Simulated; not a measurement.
Born–Oppenheimer molecular dynamics of AsBH6O (9 atoms, charge 0, multiplicity 1). It starts at the highest image of a converged band. Of that band: Neighbouring images differ by up to 1.2 eV, so the band resolves the path poorly. A vibrational analysis at the climbing image gives one clearly imaginary mode, 1295i cm⁻¹: a first-order saddle point.

Level of theory: RKS B3LYP-D4/def2-SVP.

* ensemble: NVE (velocity Verlet)
* time step: 0.5 fs
* steps asked: 200
* starting velocities drawn for: 100 K
* seed: 11482

First frame:

```xyz
9
Properties=species:S:1:pos:R:3
B -0.442 0.350 -0.815
O 1.085 0.601 -0.824
H -0.804 -0.556 -1.527
H -1.062 1.380 -0.771
H 0.588 0.100 0.251
As -0.868 -0.499 1.254
H 1.535 -0.135 -1.266
H -0.148 0.416 2.246
H 0.116 -1.657 1.451
```

(1) What does the run give?

(2) What happens to the structure?

(3) How do temperature and energy run in time?

## Answers

(1) All steps were run.

| Item | Value |
| --- | --- |
| steps done | 200 |
| time covered | 100 fs |
| mean temperature over the second half | 1802 K |
| spread of the potential energy over the second half | 7.9 meV per atom |
| mean potential energy of the second half above the start | -171.1 meV per atom |

The conserved energy stayed within 0.14 meV per atom of its start (net change -0.038 meV per atom), so the integration is sound. The system heated up, since it started high on the potential surface and ran downhill. A run of 0.1 ps of so small a system gives no equilibrium averages. The orbitals stay closed-shell, which can raise the energy where a bond breaks towards radicals; this wasn't checked here.

(2) The step under study would form B1–As6, O2–H5 and break B1–O2, H5–As6. These pairs go: B1–As6 2.28 → 4.75 Å, O2–H5 1.29 → 6.58 Å, B1–O2 1.55 → 1.32 Å, H5–As6 1.87 → 1.57 Å. In the last frame they stand as before the step (other bonds may differ from the relaxed reactants and products). It ends as AsH3 + BH3O. Pairs count as bonded within 1.25 times the sum of covalent radii (0.12 Å more for H–H). Another seed would give other details.

(3) 
```json
{"time (fs)": "0.0", "T (K)": "100", "potential energy less start (eV)": "0.000", "conserved less start (meV/atom)": "0.00"}
{"time (fs)": "5.0", "T (K)": "56", "potential energy less start (eV)": "0.040", "conserved less start (meV/atom)": "0.03"}
{"time (fs)": "10.0", "T (K)": "67", "potential energy less start (eV)": "0.030", "conserved less start (meV/atom)": "0.08"}
{"time (fs)": "15.0", "T (K)": "321", "potential energy less start (eV)": "-0.200", "conserved less start (meV/atom)": "0.03"}
{"time (fs)": "20.0", "T (K)": "459", "potential energy less start (eV)": "-0.324", "conserved less start (meV/atom)": "0.10"}
{"time (fs)": "25.0", "T (K)": "719", "potential energy less start (eV)": "-0.560", "conserved less start (meV/atom)": "0.02"}
{"time (fs)": "30.0", "T (K)": "1141", "potential energy less start (eV)": "-0.943", "conserved less start (meV/atom)": "-0.11"}
{"time (fs)": "35.0", "T (K)": "1399", "potential energy less start (eV)": "-1.176", "conserved less start (meV/atom)": "-0.03"}
{"time (fs)": "40.0", "T (K)": "1486", "potential energy less start (eV)": "-1.254", "conserved less start (meV/atom)": "0.06"}
{"time (fs)": "45.0", "T (K)": "1813", "potential energy less start (eV)": "-1.551", "conserved less start (meV/atom)": "-0.09"}
{"time (fs)": "50.0", "T (K)": "1728", "potential energy less start (eV)": "-1.473", "conserved less start (meV/atom)": "0.05"}
{"time (fs)": "55.0", "T (K)": "1800", "potential energy less start (eV)": "-1.538", "conserved less start (meV/atom)": "0.02"}
{"time (fs)": "60.0", "T (K)": "1818", "potential energy less start (eV)": "-1.554", "conserved less start (meV/atom)": "0.00"}
{"time (fs)": "65.0", "T (K)": "1808", "potential energy less start (eV)": "-1.545", "conserved less start (meV/atom)": "0.08"}
{"time (fs)": "70.0", "T (K)": "1870", "potential energy less start (eV)": "-1.602", "conserved less start (meV/atom)": "-0.05"}
{"time (fs)": "75.0", "T (K)": "1715", "potential energy less start (eV)": "-1.461", "conserved less start (meV/atom)": "0.04"}
{"time (fs)": "80.0", "T (K)": "1798", "potential energy less start (eV)": "-1.535", "conserved less start (meV/atom)": "0.10"}
{"time (fs)": "85.0", "T (K)": "1776", "potential energy less start (eV)": "-1.517", "conserved less start (meV/atom)": "0.00"}
{"time (fs)": "90.0", "T (K)": "1722", "potential energy less start (eV)": "-1.468", "conserved less start (meV/atom)": "0.01"}
{"time (fs)": "95.0", "T (K)": "1859", "potential energy less start (eV)": "-1.591", "conserved less start (meV/atom)": "-0.02"}
{"time (fs)": "100.0", "T (K)": "1797", "potential energy less start (eV)": "-1.536", "conserved less start (meV/atom)": "-0.04"}
```

Time of the run: 5 min on 2 threads of Arm Neoverse V2 (shared host), peak memory 0.17 GiB.
